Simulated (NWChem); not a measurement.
```json
[
 {"": "A", "SMILES": "F[SiH]", "formula": "SiHF, singlet", "geometry optimised at": "PBE-D3(BJ)/def2-SVP"},
 {"": "B", "SMILES": "[NH2][TiH2][NH2]", "formula": "TiN2H6", "geometry optimised at": "B3LYP/6-31G* (spherical d)"},
 {"": "C", "SMILES": "O[Si](O)(OC(C)C)O", "formula": "C3H10O4Si", "geometry optimised at": "B3LYP/6-31G* (spherical d)"},
 {"": "D", "SMILES": "[Nb](=[S])([OH])([Cl])[OH]", "formula": "NbH2SO2Cl", "geometry optimised at": "PBE0/def2-SVP"}
]
```

**Question.** Rank by dipole moment, lowest first, as NWChem gives it at B3PW91/def2-SVP; def2 core potentials past Kr. Flexible species stand in one conformer each, which need not be the lowest.

**Answer.** C (0.48 D), A (1.09 D), D (2.56 D), B (3.07 D)
